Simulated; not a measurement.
The numbers below are computed, except where a source is named.
Species: Ta4+. Configuration: [Xe] 4f14 5d0.75 6s0.25 (fractional occupations, a model configuration). Level of theory: Dirac Kohn-Sham, LDA (Slater exchange, VWN5 correlation), spin-unpolarised, spherical densities, finite nucleus; open shells fill j = l - 1/2 first; Fermi nuclear charge, rms radius 5.3507 fm (a radial shooting solver on a logarithmic mesh with Libxc functionals).

Radial electron density D(r) = 4 pi r^2 rho(r):

```
   r/bohr * D(r) (the largest magnitude, 133, reaches the edge; | marks zero)
 0.002609 |           *
 0.003014 |              *
 0.003508 |                 *
 0.004052 |                    *
 0.004717 |                        *
 0.005491 |                           *
 0.006342 |                               *
 0.007383 |                                   *
 0.008526 |                                      *
 0.009926 |                                        *
  0.01146 |                                         *
  0.01334 |                                          *
  0.01541 |                                         *
  0.01794 |                                       *
  0.02072 |                                      *
  0.02412 |                                     *
  0.02786 |                                     *
  0.03243 |                                        *
  0.03776 |                                            *
   0.0436 |                                                 *
  0.05076 |                                                     *
  0.05862 |                                                      *
  0.06825 |                                                    *
  0.07882 |                                               *
  0.09176 |                                           *
    0.106 |                                          *
   0.1234 |                                            *
   0.1425 |                                                *
   0.1659 |                                                 *
   0.1931 |                                            *
    0.223 |                                    *
   0.2596 |                           *
   0.2998 |                        *
    0.349 |                          *
   0.4031 |                             *
   0.4692 |                            *
   0.5419 |                        *
   0.6309 |                 *
   0.7286 |            *
   0.8482 |        *
   0.9796 |      *
     1.14 |     *
    1.328 |   *
    1.533 |  *
    1.785 |*
    2.061 |*
      2.4 *
    2.771 *
    3.226 *
    3.726 *
    4.338 *
     5.01 *
    5.832 *
```

D(r) has 4 maxima, at r = 0.0128, 0.0572, 0.159, 0.426 bohr, and minima at 0.0249, 0.103, 0.302 bohr, inside which lie 2.02, 11.09, 29.89 electrons.

Run time: the run behind this took 0.16 s on one thread (processor not recorded).
